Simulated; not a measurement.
Program: an electronic-structure code.

Input:

```yaml
crystal:
  periodic: [false, false, false]
  atoms:
    - { symbol: W, position_ang: [-0.356282, -0.261212, 0.19855] }
    - { symbol: O, position_ang: [-0.951764, 0.293967, 1.883327] }
    - { symbol: H, position_ang: [-0.521043, 0.866647, 2.527432] }
    - { symbol: H, position_ang: [1.103184, -0.189131, -0.617119] }
    - { symbol: H, position_ang: [0.625823, 1.057867, 0.468643] }
    - { symbol: H, position_ang: [-1.748736, -0.020004, -0.721467] }
    - { symbol: F, position_ang: [0.010325, -2.115163, -0.003713] }
    - { symbol: H, position_ang: [-0.303075, 0.916496, -0.998187] }
    - { symbol: Br, position_ang: [2.256204, -1.44452, 2.194461] }
    - { symbol: H, position_ang: [1.760266, -2.435548, 1.296873] }
basis:
  gaussian: { orbitals: def2-SVP }
hamiltonian:
  xc: r2scanh
  dispersion: d4
neb:
  order_check: false
  images: 7
  f_tol: 0.05
  max_iterations: 8
  initial_path: linear
  final_atoms:
    - { symbol: W, position_ang: [0.26986143, -0.33618105, -0.03264659] }
    - { symbol: O, position_ang: [-0.16015671, -0.67649346, 2.26445852] }
    - { symbol: H, position_ang: [-0.96222805, -1.19535949, 2.41229131] }
    - { symbol: H, position_ang: [0.88478137, 1.10840786, 0.54955765] }
    - { symbol: H, position_ang: [0.23674124, 0.86640859, -1.18793044] }
    - { symbol: H, position_ang: [-0.75726683, 0.93693982, 0.26778583] }
    - { symbol: F, position_ang: [-1.36601641, -1.27752091, 0.07242832] }
    - { symbol: H, position_ang: [0.65161895, -0.71832731, -1.63814317] }
    - { symbol: Br, position_ang: [2.53015547, -0.97603602, 0.72385927] }
    - { symbol: H, position_ang: [0.54741154, -1.06243902, 2.79713931] }
  optimiser: bfgs
```

Run as:

```bash
$ dft run input.yaml --threads 4 --pin off --max-ram 5120MiB --backend cpu --events-out ev --progress --plain --runs-dir out
```

Problem. What happens when this is run?

Solution. The program refused the input.

```
Error: YAML parse error: error: line 36 column 14: unknown variant `bfgs`, expected one of quadratic_models, fire, lbfgs
  --> <input>:36:14
   |
34 |     - { symbol: Br, position_ang: [2.53015547, -0.97603602, 0.72385927] }
35 |     - { symbol: H, position_ang: [0.54741154, -1.06243902, 2.79713931] }
36 |   optimiser: bfgs
   |              ^ unknown variant `bfgs`, expected one of quadratic_models, fire, lbfgs
```

The r2SCANh-D4/def2-SVP path search behind this (10 atoms in its input) lasted 0.02 s of wall time on 4 threads of Arm Neoverse V2. The host was shared with other jobs. The program was a development build.
